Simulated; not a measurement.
The krypton ion Kr4+, configuration [Ar] 3d8 4s2 4p2 4d2 (not the ground configuration).

All-electron calculation, scalar-relativistic Kohn-Sham, PBEsol, spin-polarised, spherical densities, point nucleus; open shells are filled with parallel spins first. Program: a radial shooting solver on a logarithmic mesh with Libxc functionals.

Energy parts (eV):
total: -75520.713
kinetic: 77258.255
electron-nucleus: -179454.830
Hartree: 29160.601
exchange-correlation: -2484.739

Orbitals (lengths in bohr, moments of r in powers of bohr; <r^-3> diverges for s and p1/2; r(max) is where P^2 peaks; r(90%) holds 90 % of the orbital's charge):
| orbital | occ. | eigenvalue (eV) | <r^-3> | r(90%) | r(max) | <r^2> |
|---|---|---|---|---|---|---|
| 1s up | 1 | -14250.22 | - | 0.0742 | 0.02709 | 0.002321 |
| 1s down | 1 | -14249.92 | - | 0.0742 | 0.02709 | 0.002321 |
| 2s up | 1 | -1967.767 | - | 0.284 | 0.1544 | 0.03974 |
| 2s down | 1 | -1964.847 | - | 0.284 | 0.1543 | 0.03968 |
| 2p up | 3 | -1752.117 | 1493 | 0.261 | 0.1235 | 0.03139 |
| 2p down | 3 | -1749.781 | 1495 | 0.261 | 0.1234 | 0.03133 |
| 3s up | 1 | -357.2412 | - | 0.771 | 0.4628 | 0.3109 |
| 3s down | 1 | -353.2077 | - | 0.772 | 0.4634 | 0.3117 |
| 3p up | 3 | -288.2784 | 235.1 | 0.798 | 0.4574 | 0.3231 |
| 3p down | 3 | -284.1900 | 233.2 | 0.799 | 0.4581 | 0.3242 |
| 3d up | 5 | -174.9538 | 29.74 | 0.841 | 0.3993 | 0.3297 |
| 3d down | 3 | -170.4683 | 29.56 | 0.843 | 0.4008 | 0.3314 |
| 4s up | 1 | -85.7682 | - | 1.93 | 1.213 | 2.007 |
| 4s down | 1 | -80.6570 | - | 1.93 | 1.207 | 2.012 |
| 4p up | 2 | -67.5558 | 34.95 | 2.13 | 1.315 | 2.427 |
| 4p down | 0 | -62.4258 | 35.04 | 2.16 | 1.311 | 2.466 |
| 4d up | 2 | -40.9820 | 3.247 | 2.71 | 1.590 | 3.786 |
| 4d down | 0 | -36.3027 | 3.060 | 2.83 | 1.614 | 4.076 |

The highest occupied level is 4d up at -40.982 eV. The configuration is held as typed, so some empty levels lie below it. Spin moment in Bohr magnetons: 6. Summed over all electrons, <r^2> = 21.92 bohr^2, which gives a Langevin (diamagnetic) susceptibility term of -17.4 x 10^-6 cm^3/mol.

The run behind this needed 0.25 s on one thread (processor not recorded).
